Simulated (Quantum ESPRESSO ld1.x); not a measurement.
ld1.x (Quantum ESPRESSO 7.5) input

```
 &input
    atom='U',
    iswitch=1,
    rel=1,
    lsd=1,
    dft='PZ',
    config='[Ar] 3d10 4s2 4p5 5s0 4d0',
    verbosity='high',
    prefix='ld1',
    max_out_wfc=37,
    file_charge='ld1.rho',
 /
```

Command: `OMP_NUM_THREADS=1 ld1.x < ld1.in > ld1.out`

Output:

```
     Program LD1 v.7.5 starts

     --------------------------- All-electron run ----------------------------

     scalar relativistic calculation

     atomic number is 92.00
     dft =PZ   lsd =1 sic =0 latt =0  beta=0.20 tr2=1.0E-14
     Exchange-correlation= PZ
                           (   1   1   0   0   0   0   0)
     mesh =2141 r(mesh) =  99.30654 a.u. xmin = -8.00 dx = 0.00800
     1 Ry =  13.60569312 eV, c = 137.03599908

     n l     nl                  e(Ry)          e(Ha)          e(eV)
     1 0     1S 1( 1.00)   -8767.543163098   -4383.771581549-119288.5017197
     2 0     2S 1( 1.00)   -1832.903116907    -916.451558454 -24937.9173328
     2 1     2P 1( 3.00)   -1562.919933008    -781.459966504 -21264.6089843
     3 0     3S 1( 1.00)    -630.641893911    -315.320946955  -8580.3200791
     3 1     3P 1( 3.00)    -555.011514829    -277.505757415  -7551.3163505
     3 2     3D 1( 5.00)    -492.155768202    -246.077884101  -6696.1203509
     4 0     4S 1( 1.00)    -302.402947143    -151.201473572  -4114.4016983
     4 1     4P 1( 3.00)    -274.245237026    -137.122618513  -3731.2965354
     5 0     5S 1( 0.00)    -176.695393017     -88.347696508  -2404.0632936
     4 2     4D 1( 0.00)    -249.253344580    -124.626672290  -3391.2645162
     1 0     1S 2( 1.00)   -8767.428125049   -4383.714062524-119286.9365473
     2 0     2S 2( 1.00)   -1832.832234478    -916.416117239 -24936.9529282
     2 1     2P 2( 3.00)   -1562.826071392    -781.413035696 -21263.3319320
     3 0     3S 2( 1.00)    -630.543138153    -315.271569077  -8578.9764385
     3 1     3P 2( 3.00)    -554.902297417    -277.451148709  -7549.8303719
     3 2     3D 2( 5.00)    -492.055984909    -246.027992455  -6694.7627300
     4 0     4S 2( 1.00)    -302.056485698    -151.028242849  -4109.6878502
     4 1     4P 2( 2.00)    -273.898700842    -136.949350421  -3726.5816704
     5 0     5S 2( 0.00)    -176.529689394     -88.264844697  -2401.8087810
     4 2     4D 2( 0.00)    -248.922118727    -124.461059363  -3386.7579589

     final scf error:  6.7E-15 reached in  21 iterations

     Etot =  -50756.198840 Ry,  -25378.099420 Ha, -690573.265504 eV
     Total magnetization:    1.00 Bohr mag.

     Ekin =   60630.423365 Ry,   30315.211682 Ha,  824918.934219 eV
     Encl = -119640.418497 Ry,  -59820.209249 Ha,-1627790.819177 eV
     Eh   =    8906.425039 Ry,    4453.212520 Ha,  121178.085909 eV
     Exc  =    -652.628747 Ry,    -326.314374 Ha,   -8879.466455 eV

     normalization and overlap integrals

     s(1S/1S) =  1.000000  <r> =   0.0136  <r2> =    0.0003  r(max) =   0.0081
     s(1S/2S) = -0.054238
     s(1S/3S) = -0.024034
     s(1S/4S) = -0.013580
     s(1S/5S) = -0.008997
     s(2S/2S) =  1.000000  <r> =   0.0572  <r2> =    0.0039  r(max) =   0.0481
     s(2S/3S) = -0.015845
     s(2S/4S) = -0.008473
     s(2S/5S) = -0.005511
     s(2P/2P) =  1.000000  <r> =   0.0533  <r2> =    0.0035  r(max) =   0.0413
     s(2P/3P) = -0.011973
     s(2P/4P) = -0.006262
     s(3S/3S) =  1.000000  <r> =   0.1458  <r2> =    0.0243  r(max) =   0.1362
     s(3S/4S) = -0.006374
     s(3S/5S) = -0.003900
     s(3P/3P) =  1.000000  <r> =   0.1492  <r2> =    0.0258  r(max) =   0.1384
     s(3P/4P) = -0.005403
     s(3D/3D) =  1.000000  <r> =   0.1350  <r2> =    0.0212  r(max) =   0.1124
     s(3D/4D) = -0.004095
     s(4S/4S) =  1.000000  <r> =   0.2902  <r2> =    0.0948  r(max) =   0.2866
     s(4S/5S) = -0.003210
     s(4P/4P) =  1.000000  <r> =   0.3031  <r2> =    0.1041  r(max) =   0.3007
     s(5S/5S) =  1.000000  <r> =   0.4886  <r2> =    0.2671  r(max) =   0.5057
     s(4D/4D) =  1.000000  <r> =   0.2993  <r2> =    0.1024  r(max) =   0.2935
     s(1S/1S) =  1.000000  <r> =   0.0136  <r2> =    0.0003  r(max) =   0.0081
     s(1S/2S) = -0.054238
     s(1S/3S) = -0.024034
     s(1S/4S) = -0.013583
     s(1S/5S) = -0.008989
     s(2S/2S) =  1.000000  <r> =   0.0572  <r2> =    0.0039  r(max) =   0.0481
     s(2S/3S) = -0.015845
     s(2S/4S) = -0.008474
     s(2S/5S) = -0.005506
     s(2P/2P) =  1.000000  <r> =   0.0533  <r2> =    0.0035  r(max) =   0.0413
     s(2P/3P) = -0.011973
     s(2P/4P) = -0.006261
     s(3S/3S) =  1.000000  <r> =   0.1458  <r2> =    0.0243  r(max) =   0.1362
     s(3S/4S) = -0.006376
     s(3S/5S) = -0.003897
     s(3P/3P) =  1.000000  <r> =   0.1492  <r2> =    0.0258  r(max) =   0.1384
     s(3P/4P) = -0.005403
     s(3D/3D) =  1.000000  <r> =   0.1350  <r2> =    0.0212  r(max) =   0.1124
     s(3D/4D) = -0.004095
     s(4S/4S) =  1.000000  <r> =   0.2902  <r2> =    0.0948  r(max) =   0.2866
     s(4S/5S) = -0.003208
     s(4P/4P) =  1.000000  <r> =   0.3031  <r2> =    0.1041  r(max) =   0.3007
     s(5S/5S) =  1.000000  <r> =   0.4889  <r2> =    0.2675  r(max) =   0.5057
     s(4D/4D) =  1.000000  <r> =   0.2993  <r2> =    0.1025  r(max) =   0.2935

     ------------------------ End of All-electron run ------------------------
```

Run on one thread of a shared host, so times are rough (Intel(R) Xeon(R) Processor @ 2.60GHz): 0.7 s of CPU time, 0.72 s wall, 21 iterations on 2141 mesh points.
